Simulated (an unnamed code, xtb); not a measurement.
**Two isomers of C4H6F3N**

Structure X: `[H]/N=C/[C@@H](C)C(F)(F)F`, a singlet. Structure Y: `N[C@@H]1C[C@@H]1C(F)(F)F`, a singlet. Both are isolated molecules in the gas phase, relaxed with PBE0-D3(BJ)/def2-SVP; the shapes shown needn't be the lowest conformers.

X (Å):

```yaml
atoms:
  - { symbol: C, position_ang: [1.2534, -0.8843, -0.6738] }
  - { symbol: C, position_ang: [-0.0156, -0.5748, 0.0997] }
  - { symbol: C, position_ang: [-0.2072, 0.8971, 0.3717] }
  - { symbol: C, position_ang: [-0.0920, -1.3520, 1.4004] }
  - { symbol: F, position_ang: [-1.2493, -1.1242, 2.0370] }
  - { symbol: F, position_ang: [-0.0078, -2.6676, 1.1920] }
  - { symbol: F, position_ang: [0.8930, -1.0125, 2.2371] }
  - { symbol: N, position_ang: [0.5423, 1.7645, -0.1622] }
  - { symbol: H, position_ang: [1.2680, -0.3086, -1.6073] }
  - { symbol: H, position_ang: [2.1378, -0.5882, -0.0931] }
  - { symbol: H, position_ang: [1.3179, -1.9560, -0.9045] }
  - { symbol: H, position_ang: [-0.9016, -0.9095, -0.4718] }
  - { symbol: H, position_ang: [-1.0499, 1.1421, 1.0450] }
  - { symbol: H, position_ang: [0.2552, 2.7064, 0.1172] }
```

Y (Å):

```
atom    x (Å)    y (Å)    z (Å)
   C  -0.5591   1.2984   0.8853
   C  -0.0967   1.0960  -0.5158
   C   0.9281   1.2081   0.5806
   C   1.7149   0.0150   1.0042
   F   2.9135  -0.0256   0.4141
   F   1.0965  -1.1438   0.7144
   F   1.9312   0.0163   2.3270
   N  -1.3167   0.2983   1.5581
   H  -1.1025  -0.6310   1.2081
   H  -1.1076   0.2971   2.5543
   H  -0.8872   2.3142   1.1325
   H  -0.2443   0.1019  -0.9478
   H  -0.1733   1.9156  -1.2335
   H   1.5216   2.1240   0.6512
```

Quicker runs give these differences E(Y) − E(X): GFN2-xTB +0.1 kJ/mol; HF/STO-3G +28.5 kJ/mol (at GFN2-xTB geometries); r2SCAN-D4/def2-SVP +39.7 kJ/mol (at GFN2-xTB geometries).

**Question.** Estimate E(Y) − E(X) at the level CCSD(T)/def2-SVP + ΔMP2/def2-TZVPP.

**Answer.** Calculated at CCSD(T)/def2-SVP + ΔMP2/def2-TZVPP: E(Y) − E(X) = +59.5 kJ/mol, so structure X lies lower.

The same difference at several levels:

```csv
level,geometry,E(Y) − E(X) (kJ/mol),departure from the last row (kJ/mol),"job, with rough time for the two"
GFN2-xTB,GFN2-xTB,+0.1,−59.3,optimisation
HF/STO-3G,GFN2-xTB,+28.5,−31.0,"single point, 0.28 s"
r2SCAN-D4/def2-SVP,GFN2-xTB,+39.7,−19.8,"single point, 1.7 s"
PBE0-D3(BJ)/def2-SVP,PBE0-D3(BJ)/def2-SVP,+33.0,−26.5,"optimisation, 24 s"
HF/def2-SVP,PBE0-D3(BJ)/def2-SVP,+58.4,−1.0,part of the CCSD(T) run
MP2/def2-SVP,PBE0-D3(BJ)/def2-SVP,+52.5,−7.0,part of the CCSD(T) run
CCSD(T)/def2-SVP,PBE0-D3(BJ)/def2-SVP,+63.6,+4.2,single point
CCSD(T)/def2-SVP + ΔMP2/def2-TZVPP,PBE0-D3(BJ)/def2-SVP,+59.5,,"single point, 31 s"
```

As drawn, Y has 1 C–N, 1 C–C, 1 N–H in place of 1 C=N, 1 C–H. Structure X has no ring, Y a 3-membered ring.

GFN2-xTB finds them nearly level. The largest departure from CCSD(T)/def2-SVP + ΔMP2/def2-TZVPP is that of GFN2-xTB, 59.3 kJ/mol. The last row adds to CCSD(T) the change of the MP2 difference between the two basis sets, here −4.2 kJ/mol.

With thermal terms from frequencies at re-optimised GFN2-xTB minima (ideal gas, soft modes damped towards free rotors, one conformer each, 298.15 K, 1 atm): the zero-point term adds +4.0 kJ/mol; ΔH is +61.6 and ΔG +66.6 kJ/mol.

The correlated steps freeze 8 core orbitals. Codes used: unnamed code, xtb 6.7.1; the last row on 4 threads of Intel(R) Xeon(R) 6975P-C (Granite Rapids) on a shared host.
